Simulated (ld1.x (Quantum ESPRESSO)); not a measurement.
**PBEsol TM dataset for Er, scalar-relativistic all-electron reference.**

```json
{"Element": "Er", "Generator": "ld1.x (Quantum ESPRESSO) 7.5", "Type": "norm-conserving Troullier–Martins (Kleinman–Bylander form)", "Functional": "PBEsol", "Relativity": "scalar-relativistic", "Frozen core": "[Kr] 4d10", "Valence charge": "22", "Reference configuration": "4f11 5s2 5p6 5d1 6s2 6p0", "Partial waves": "5s (bound): rc 1.30 bohr; 5p (bound): rc 1.30 bohr; 5d (bound): rc 3.00 bohr; 4f (bound): rc 1.15 bohr", "Local potential": "all-electron potential smoothed inside 0.90 bohr (lloc = -1)", "Core correction": "none"}
```

Occupied shells without a wave of their own: 6s. They enter only through the test configuration that unscreens the potential.

All-electron outer shells of the reference configuration (PBEsol, scalar-relativistic, ld1.x):

```json
{"shell": "4p", "level (eV)": "-321.71", "outermost node (bohr)": "0.27", "outermost maximum (bohr)": "0.49"}
{"shell": "4d", "level (eV)": "-172.49", "outermost node (bohr)": "0.25", "outermost maximum (bohr)": "0.51"}
{"shell": "5s", "level (eV)": "-56.05", "outermost node (bohr)": "0.60", "outermost maximum (bohr)": "1.10"}
{"shell": "5p", "level (eV)": "-29.77", "outermost node (bohr)": "0.65", "outermost maximum (bohr)": "1.26"}
{"shell": "4f", "level (eV)": "-9.51", "outermost node (bohr)": "–", "outermost maximum (bohr)": "0.51"}
{"shell": "6s", "level (eV)": "-4.43", "outermost node (bohr)": "1.49", "outermost maximum (bohr)": "3.18"}
{"shell": "5d", "level (eV)": "-2.11", "outermost node (bohr)": "0.73", "outermost maximum (bohr)": "1.88"}
{"shell": "6p", "level (eV)": "-1.31", "outermost node (bohr)": "1.81", "outermost maximum (bohr)": "4.40"}
```

Problem. Is a potential produced?

Solution. No. ld1.x (Quantum ESPRESSO) 7.5 stopped with "run_pseudo: Errors in PS-KS equation": the pseudo-atom solver did not find the valence states with the expected number of nodes, which is the usual sign of a ghost state. Before that it printed "Warning: n=2, l=0 expected 1 nodes, found 2".

Timing: the calculation behind this lasted 1.2 s of wall time on one thread (processor not recorded).
